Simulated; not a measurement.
# Energy profile

The step: C₂H₇ClSi (CC[SiH2]Cl) + H₂ → SiH₃Cl ([SiH3][Cl]) + C₂H₆ (CC); bonds formed: Si1–H8, C2–H7; bonds broken: Si1–C2, H7–H8 (atoms numbered as in the saddle structure below).

Si1  (-0.611, 0.890, 0.763)
C2  (0.521, -0.743, 0.000)
C3  (0.248, -0.632, -1.494)
H4  (-1.822, 0.110, 0.436)
H5  (0.092, 1.823, -0.136)
Cl6  (-1.554, 2.302, 2.051)
H7  (0.550, -0.030, 1.354)
H8  (0.334, 0.545, 2.126)
H9  (0.111, -1.680, 0.394)
H10  (1.610, -0.775, 0.162)
H11  (-0.826, -0.565, -1.696)
H12  (0.720, 0.257, -1.920)
H13  (0.627, -1.502, -2.039)
(Å)

Electronic energies by CCSD(T) at an estimated basis limit (MP2 extrapolated from triple and quadruple zeta, plus CCSD(T) − MP2 in triple zeta), on PBE0-D4/def2-TZVP structures; C₂H₉ClSi, singlet; no counterpoise correction. Program: an electronic-structure code. Basis: def2-TZVPP and def2-QZVPP. Cores are frozen in the correlated methods. Extrapolation: Hartree–Fock as exp(−7.88 √X), correlation as X^−2.97.

Problem. Give the profile in kJ/mol, counted from the separated reactants. (To be estimated.)

Solution. By the calculation:
```csv
point,kJ/mol
"separated: C₂H₇ClSi (linked as [CH3][CH2][SiH2][Cl]; Si1, C2, C3, H4, H5, Cl6, H9, H10, H11, H12, H13; singlet) + H₂ (H7, H8; singlet)",0.0
start structure,-2.2
saddle,287.8
end structure,-25.9
"separated: SiH₃Cl (linked as [SiH3][Cl]; Si1, H4, H5, Cl6, H8; singlet) + C₂H₆ (linked as [CH3][CH3]; C2, C3, H7, H9, H10, H11, H12, H13; singlet)",-19.6
```

The T1 diagnostic stays at or below 0.010.

For scale, one of the runs: CCSD(T)/def2-TZVPP, 272 basis functions, launched by `dft run in.yaml --threads 8 --pin off --events-out ev --progress --plain --max-ram 19148MiB`. The run took 28 s on 8 CPU threads of an Intel Xeon 6975P-C (shared host), with 7.5 GiB of host memory at its peak.
